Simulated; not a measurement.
# Nudged elastic band run: CH$_{9}$BN$_{2}$O

Input file:

```yaml
crystal:
  periodic: [false, false, false]
  atoms:
    - { symbol: B, position_ang: [0.456308, 0.16591, -0.119901] }
    - { symbol: C, position_ang: [0.442178, 0.384832, 1.471985] }
    - { symbol: H, position_ang: [-0.582028, 0.284942, 1.881132] }
    - { symbol: H, position_ang: [1.062365, -0.375641, 1.985618] }
    - { symbol: H, position_ang: [0.822389, 1.374625, 1.783405] }
    - { symbol: "N", position_ang: [0.98762, 1.185581, -0.96573] }
    - { symbol: H, position_ang: [1.017394, 1.086113, -1.977693] }
    - { symbol: H, position_ang: [1.362478, 2.063324, -0.622428] }
    - { symbol: O, position_ang: [-0.024955, -0.97817, -0.72416] }
    - { symbol: H, position_ang: [-0.369083, -1.622658, -0.042215] }
    - { symbol: "N", position_ang: [-0.960656, -2.770828, 1.249903] }
    - { symbol: H, position_ang: [-0.66469, -3.745314, 1.118234] }
    - { symbol: H, position_ang: [-0.578657, -2.472047, 2.15492] }
    - { symbol: H, position_ang: [-1.980866, -2.792766, 1.362631] }
basis:
  gaussian: { orbitals: "6-31G*" }
hamiltonian:
  xc: revpbe
  dispersion: d4
neb:
  order_check: false
  images: 7
  f_tol: 0.05
  max_iterations: 60
  final_atoms:
    - { symbol: B, position_ang: [0.09462737, -0.85885301, -0.58364984] }
    - { symbol: C, position_ang: [-0.27765182, 0.20596926, 2.66200501] }
    - { symbol: H, position_ang: [-0.61641041, 0.56151216, 3.64839465] }
    - { symbol: H, position_ang: [0.67642098, 0.68564477, 2.39455189] }
    - { symbol: H, position_ang: [-1.02173837, 0.45337002, 1.89076758] }
    - { symbol: "N", position_ang: [1.28389941, -0.09542511, -0.83061283] }
    - { symbol: H, position_ang: [2.20051391, -0.52834547, -0.8910487] }
    - { symbol: H, position_ang: [1.21718665, 0.76335128, -1.37041997] }
    - { symbol: O, position_ang: [-1.12481542, -0.19779075, -0.79358966] }
    - { symbol: H, position_ang: [-1.87290409, -0.80139269, -0.63644535] }
    - { symbol: "N", position_ang: [0.15303474, -2.23746572, -0.14957986] }
    - { symbol: H, position_ang: [-0.62666792, -2.65043286, 0.35782134] }
    - { symbol: H, position_ang: [1.03760625, -2.62666399, 0.16975765] }
    - { symbol: H, position_ang: [-0.13330428, -0.88557489, 2.68774908] }
  initial_path:
    images:
      - { positions_ang: [[0.456308, 0.16591, -0.119901], [0.442178, 0.384832, 1.471985], [-0.582028, 0.284942, 1.881132], [1.062365, -0.375641, 1.985618], [0.822389, 1.374625, 1.783405], [0.98762, 1.185581, -0.96573], [1.017394, 1.086113, -1.977693], [1.362478, 2.063324, -0.622428], [-0.024955, -0.97817, -0.72416], [-0.369083, -1.622658, -0.042215], [-0.960656, -2.770828, 1.249903], [-0.66469, -3.745314, 1.118234], [-0.578657, -2.472047, 2.15492], [-1.980866, -2.792766, 1.362631]] }
      - { positions_ang: [[0.30616627, 0.10929702, -0.09518428], [0.30676894, 0.29673723, 1.58554672], [-0.68527297, 0.09504677, 1.99636723], [1.00098048, -0.39929768, 2.06425834], [0.59312741, 1.30478685, 1.89914999], [1.02706892, 0.93993166, -0.93414221], [1.2132373, 0.66505826, -1.75035792], [1.36487702, 1.84356792, -0.75933312], [-0.35618626, -0.82550663, -0.71427655], [-0.68955131, -1.54096788, -0.13780382], [-0.7129891, -2.52291539, 1.09771515], [-0.55505158, -3.46137523, 0.84722204], [-0.33753139, -2.33741469, 2.02309499], [-1.48584675, -2.37904521, 1.43344445]] }
      - { positions_ang: [[0.15602455, 0.05268404, -0.07046756], [0.17135989, 0.20864245, 1.69910844], [-0.78851793, -0.09484846, 2.11160246], [0.93959596, -0.42295436, 2.14289868], [0.36386582, 1.2349487, 2.01489497], [1.06651784, 0.69428232, -0.90255441], [1.40908061, 0.24400353, -1.52302284], [1.36727605, 1.62381184, -0.89623824], [-0.68741752, -0.67284327, -0.70439311], [-1.01001962, -1.45927777, -0.23339265], [-0.4653222, -2.27500278, 0.94552731], [-0.44541316, -3.17743645, 0.57621007], [-0.09640578, -2.20278238, 1.89126997], [-0.99082751, -1.96532442, 1.50425791]] }
      - { positions_ang: [[0.00588282, -0.00392894, -0.04575084], [0.03595083, 0.12054768, 1.81267015], [-0.8917629, -0.28474369, 2.22683769], [0.87821144, -0.44661104, 2.22153902], [0.13460424, 1.16511056, 2.13063996], [1.10596675, 0.44863298, -0.87096662], [1.60492391, -0.17705121, -1.29568776], [1.36967507, 1.40405576, -1.03314336], [-1.01864879, -0.5201799, -0.69450966], [-1.33048792, -1.37758765, -0.32898147], [-0.21765529, -2.02709017, 0.79333946], [-0.33577473, -2.89349768, 0.30519811], [0.14471983, -2.06815007, 1.75944496], [-0.49580826, -1.55160362, 1.57507136]] }
      - { positions_ang: [[-0.14425891, -0.06054192, -0.02103413], [-0.09945823, 0.03245291, 1.92623187], [-0.99500786, -0.47463892, 2.34207293], [0.81682692, -0.47026772, 2.30017935], [-0.09465735, 1.09527241, 2.24638495], [1.14541567, 0.20298365, -0.83937883], [1.80076721, -0.59810595, -1.06835269], [1.3720741, 1.18429968, -1.17004848], [-1.34988005, -0.36751654, -0.68462621], [-1.65095623, -1.29589754, -0.42457029], [0.03001161, -1.77917757, 0.64115162], [-0.22613631, -2.6095589, 0.03418614], [0.38584543, -1.93351776, 1.62761995], [-0.00078901, -1.13788283, 1.64588482]] }
      - { positions_ang: [[-0.08453734, -0.26011969, -0.16168805], [-0.14400663, 0.07583199, 2.11017516], [-0.9003585, -0.21560115, 2.66865336], [0.78172543, -0.1812896, 2.32377249], [-0.32642761, 0.93479681, 2.15748061], [1.18003661, 0.12838146, -0.83718733], [1.90070389, -0.58066583, -1.02402669], [1.33335224, 1.07906258, -1.22014135], [-1.29361389, -0.32508509, -0.71186707], [-1.7064432, -1.17227132, -0.47753906], [0.06076739, -1.8937496, 0.44346875], [-0.32626921, -2.61977739, 0.11509494], [0.54878564, -2.10680432, 1.26315437], [-0.03391783, -1.07480584, 1.90635088]] }
      - { positions_ang: [[-0.02481577, -0.45969746, -0.30234198], [-0.18855502, 0.11921108, 2.29411844], [-0.80570913, 0.04343662, 2.99523379], [0.74662395, 0.10768852, 2.34736562], [-0.55819786, 0.77432122, 2.06857627], [1.21465754, 0.05377927, -0.83499583], [2.00064056, -0.56322571, -0.97970069], [1.29463037, 0.97382548, -1.27023422], [-1.23734774, -0.28265364, -0.73910794], [-1.76193016, -1.04864511, -0.53050782], [0.09152317, -2.00832164, 0.24578588], [-0.42640211, -2.62999588, 0.19600374], [0.71172584, -2.28009087, 0.8986888], [-0.06704665, -1.01172886, 2.16681695]] }
      - { positions_ang: [[0.0349058, -0.65927524, -0.44299591], [-0.23310342, 0.16259017, 2.47806173], [-0.71105977, 0.30247439, 3.32181422], [0.71152247, 0.39666665, 2.37095876], [-0.78996812, 0.61384562, 1.97967192], [1.24927848, -0.02082292, -0.83280433], [2.10057723, -0.54578559, -0.9353747], [1.25590851, 0.86858838, -1.32032709], [-1.18108158, -0.2402222, -0.7663488], [-1.81741713, -0.9250189, -0.58347659], [0.12227896, -2.12289368, 0.04810301], [-0.52653501, -2.64021437, 0.27691254], [0.87466605, -2.45337743, 0.53422322], [-0.10017547, -0.94865187, 2.42728301]] }
      - { positions_ang: [[0.09462737, -0.85885301, -0.58364984], [-0.27765182, 0.20596926, 2.66200501], [-0.61641041, 0.56151216, 3.64839465], [0.67642098, 0.68564477, 2.39455189], [-1.02173837, 0.45337002, 1.89076758], [1.28389941, -0.09542511, -0.83061283], [2.20051391, -0.52834547, -0.8910487], [1.21718665, 0.76335128, -1.37041997], [-1.12481542, -0.19779075, -0.79358966], [-1.87290409, -0.80139269, -0.63644535], [0.15303474, -2.23746572, -0.14957986], [-0.62666792, -2.65043286, 0.35782134], [1.03760625, -2.62666399, 0.16975765], [-0.13330428, -0.88557489, 2.68774908]] }
```

Command:

```bash
$ dft run input.yaml --threads 2 --pin off --max-ram 3072MiB --backend cpu --events-out ev --progress --plain --runs-dir out
```

Output, in part (warnings, iteration lines, the closing report on the highest movable image, with atoms numbered from 0):

```
NEB end point (image 0): max|allowed force component| = 2.348e-2 eV/Å (the criterion of neb.relax_end_points is 1.000e-2)
NEB end point (image 8): max|allowed force component| = 1.136e-2 eV/Å (the criterion of neb.relax_end_points is 1.000e-2)
NEB iter   1: max|band force component| = 2.398e1 eV/Å  barrier→ = 9.4057 eV  barrier← = 9.8494 eV  Δτ_max = 0.2000 Å  (256 SCF iters)
NEB iter   2: max|band force component| = 5.170e0 eV/Å  barrier→ = 5.6249 eV  barrier← = 6.0686 eV  Δτ_max = 0.2000 Å  (243 SCF iters)
NEB iter   3: max|band force component| = 2.327e0 eV/Å  barrier→ = 3.9863 eV  barrier← = 4.4300 eV  Δτ_max = 0.2000 Å  (225 SCF iters)
NEB iter   4: max|band force component| = 2.153e0 eV/Å  barrier→ = 2.6596 eV  barrier← = 3.1033 eV  Δτ_max = 0.2000 Å  (220 SCF iters)
NEB iter   5: max|band force component| = 1.625e0 eV/Å  barrier→ = 1.9436 eV  barrier← = 2.3873 eV  Δτ_max = 0.1985 Å  (206 SCF iters)
NEB iter   6: max|band force component| = 1.177e0 eV/Å  barrier→ = 1.8835 eV  barrier← = 2.3272 eV  Δτ_max = 0.2000 Å  (210 SCF iters)
NEB iter   7: max|band force component| = 1.709e0 eV/Å  barrier→ = 2.1486 eV  barrier← = 2.5923 eV  Δτ_max = 0.1016 Å  (208 SCF iters)
NEB iter   8: max|band force component| = 8.209e-1 eV/Å  barrier→ = 2.2090 eV  barrier← = 2.6527 eV  Δτ_max = 0.1983 Å  (202 SCF iters)
NEB iter   9: max|band force component| = 1.063e0 eV/Å  barrier→ = 2.3017 eV  barrier← = 2.7454 eV  CI = image 5  Δτ_max = 0.2000 Å  (203 SCF iters)
NEB iter  10: max|band force component| = 1.280e0 eV/Å  barrier→ = 2.4055 eV  barrier← = 2.8492 eV  CI = image 5  Δτ_max = 0.2000 Å  (205 SCF iters)
NEB iter  11: max|band force component| = 7.840e-1 eV/Å  barrier→ = 2.4943 eV  barrier← = 2.9380 eV  CI = image 5  Δτ_max = 0.2000 Å  (204 SCF iters)
NEB iter  12: max|band force component| = 5.986e-1 eV/Å  barrier→ = 2.4063 eV  barrier← = 2.8500 eV  CI = image 5  Δτ_max = 0.2000 Å  (201 SCF iters)
NEB iter  13: max|band force component| = 4.278e-1 eV/Å  barrier→ = 2.3268 eV  barrier← = 2.7705 eV  CI = image 5  Δτ_max = 0.1995 Å  (204 SCF iters)
NEB iter  14: max|band force component| = 4.618e-1 eV/Å  barrier→ = 2.3055 eV  barrier← = 2.7492 eV  CI = image 5  Δτ_max = 0.0998 Å  (201 SCF iters)
NEB iter  15: max|band force component| = 4.109e-1 eV/Å  barrier→ = 2.2749 eV  barrier← = 2.7186 eV  CI = image 5  Δτ_max = 0.0995 Å  (203 SCF iters)
NEB iter  16: max|band force component| = 2.596e-1 eV/Å  barrier→ = 2.2508 eV  barrier← = 2.6945 eV  CI = image 5  Δτ_max = 0.1004 Å  (200 SCF iters)
NEB iter  17: max|band force component| = 2.747e-1 eV/Å  barrier→ = 2.2291 eV  barrier← = 2.6728 eV  CI = image 5  Δτ_max = 0.0503 Å  (205 SCF iters)
NEB iter  18: max|band force component| = 2.424e-1 eV/Å  barrier→ = 2.2196 eV  barrier← = 2.6633 eV  CI = image 5  Δτ_max = 0.0999 Å  (205 SCF iters)
NEB iter  19: max|band force component| = 1.974e-1 eV/Å  barrier→ = 2.2051 eV  barrier← = 2.6488 eV  CI = image 5  Δτ_max = 0.1000 Å  (203 SCF iters)
NEB iter  20: max|band force component| = 1.593e-1 eV/Å  barrier→ = 2.1963 eV  barrier← = 2.6400 eV  CI = image 5  Δτ_max = 0.1002 Å  (198 SCF iters)
NEB iter  21: max|band force component| = 3.981e-1 eV/Å  barrier→ = 2.1925 eV  barrier← = 2.6362 eV  CI = image 5  Δτ_max = 0.0502 Å  (201 SCF iters)
NEB iter  22: max|band force component| = 1.403e-1 eV/Å  barrier→ = 2.1904 eV  barrier← = 2.6341 eV  CI = image 5  Δτ_max = 0.1007 Å  (205 SCF iters)
NEB iter  23: max|band force component| = 1.117e-1 eV/Å  barrier→ = 2.1885 eV  barrier← = 2.6322 eV  CI = image 5  Δτ_max = 0.1006 Å  (202 SCF iters)
NEB iter  24: max|band force component| = 9.888e-2 eV/Å  barrier→ = 2.1874 eV  barrier← = 2.6311 eV  CI = image 5  Δτ_max = 0.1007 Å  (201 SCF iters)
NEB iter  25: max|band force component| = 9.893e-2 eV/Å  barrier→ = 2.1874 eV  barrier← = 2.6311 eV  CI = image 5  Δτ_max = 0.1005 Å  (203 SCF iters)
NEB iter  26: max|band force component| = 1.237e-1 eV/Å  barrier→ = 2.1872 eV  barrier← = 2.6309 eV  CI = image 5  Δτ_max = 0.0502 Å  (202 SCF iters)
NEB iter  27: max|band force component| = 1.224e-1 eV/Å  barrier→ = 2.1871 eV  barrier← = 2.6308 eV  CI = image 5  Δτ_max = 0.0502 Å  (204 SCF iters)
NEB iter  28: max|band force component| = 1.150e-1 eV/Å  barrier→ = 2.1870 eV  barrier← = 2.6307 eV  CI = image 5  Δτ_max = 0.0502 Å  (198 SCF iters)
NEB iter  29: max|band force component| = 1.020e-1 eV/Å  barrier→ = 2.1870 eV  barrier← = 2.6307 eV  CI = image 5  Δτ_max = 0.0501 Å  (200 SCF iters)
NEB iter  30: max|band force component| = 6.384e-2 eV/Å  barrier→ = 2.1870 eV  barrier← = 2.6307 eV  CI = image 5  Δτ_max = 0.0999 Å  (200 SCF iters)
NEB iter  31: max|band force component| = 9.493e-2 eV/Å  barrier→ = 2.1870 eV  barrier← = 2.6307 eV  CI = image 5  Δτ_max = 0.0500 Å  (199 SCF iters)
NEB iter  32: max|band force component| = 8.290e-2 eV/Å  barrier→ = 2.1870 eV  barrier← = 2.6307 eV  CI = image 5  Δτ_max = 0.0500 Å  (189 SCF iters)
NEB iter  33: max|band force component| = 6.101e-2 eV/Å  barrier→ = 2.1870 eV  barrier← = 2.6307 eV  CI = image 5  Δτ_max = 0.0501 Å  (200 SCF iters)
NEB iter  34: max|band force component| = 4.857e-2 eV/Å  barrier→ = 2.1870 eV  barrier← = 2.6307 eV  CI = image 5  Δτ_max = 0.0000 Å  (398 SCF iters)
Total energy: -6886.02212703 eV, -253.0566456547 hartree
Atom 0 at     0.031015    -0.694241    -0.029831 Å, force    -0.000255     0.000002    -0.000031 eV/Å
Atom 1 at    -0.310589     0.220376     1.810574 Å, force     0.000024    -0.000030     0.000023 eV/Å
Atom 2 at    -1.195170     0.028808     2.454472 Å, force     0.000119    -0.000083    -0.000159 eV/Å
Atom 3 at     0.548200     0.450507     2.471510 Å, force    -0.000045     0.000160     0.000162 eV/Å
Atom 4 at    -0.531197     1.148149     1.254542 Å, force     0.000140    -0.000055     0.000017 eV/Å
Atom 5 at     1.215405    -0.153926    -0.683922 Å, force    -0.000089    -0.000125     0.000036 eV/Å
Atom 6 at     1.077627     0.769935    -1.096976 Å, force    -0.000068     0.000036     0.000051 eV/Å
Atom 7 at     2.085922    -0.154511    -0.151647 Å, force    -0.000023    -0.000046     0.000141 eV/Å
Atom 8 at    -1.191721    -0.573687    -0.727930 Å, force    -0.000244    -0.000108    -0.000096 eV/Å
Atom 9 at    -1.935342    -0.609727    -0.099678 Å, force     0.000161     0.000050    -0.000076 eV/Å
Atom 10 at     0.302988    -2.104129     0.703354 Å, force     0.000991    -0.000026    -0.000075 eV/Å
Atom 11 at    -0.390267    -2.827607     0.488265 Å, force    -0.000387     0.000409     0.000177 eV/Å
Atom 12 at     1.253461    -2.481416     0.626760 Å, force    -0.000031    -0.000084    -0.000060 eV/Å
Atom 13 at     0.029465    -1.230627     1.536210 Å, force    -0.000293    -0.000100    -0.000111 eV/Å
Dipole moment:     0.147305    -0.331846     0.300428 e Å
```

The forces met the threshold. The profile has 2 maxima (images 5, 7) with wells between them (image 6): this band takes more than one step, which may be the mechanism or a detour left from its start path. Neighbouring images differ by up to 2.6 eV, so the band resolves the path poorly. A vibrational analysis at the climbing image gives one clearly imaginary mode, 1257i cm⁻¹: a first-order saddle point. The orbitals stay closed-shell, which can raise the energy where a bond breaks towards radicals; this wasn't checked here.

Final band (atoms are numbered from 1 in the order of the input):

```
image  path coordinate (Å)  energy (eV)  B1–C2 (Å)  N11–H14 (Å)  B1–N11 (Å)
    0                 0.00         0.00       1.61         1.03        3.54
    1                 2.11         0.06       1.61         1.03        3.54
    2                 4.22         0.19       1.60         1.03        3.29
    3                 6.34         0.27       1.59         1.03        3.02
    4                 8.45         0.44       1.62         1.03        1.86
    5                10.56         2.19       2.08         1.24        1.61
    6                13.76        -0.43       3.74         2.93        1.45
    7                16.97        -0.40       4.04         3.89        1.45
    8                20.17        -0.44       3.44         3.16        1.45
```

Run time: 5.2 min on 2 threads of Intel(R) Xeon(R) Platinum 8488C (Sapphire Rapids) (shared host), peak memory 0.16 GiB.
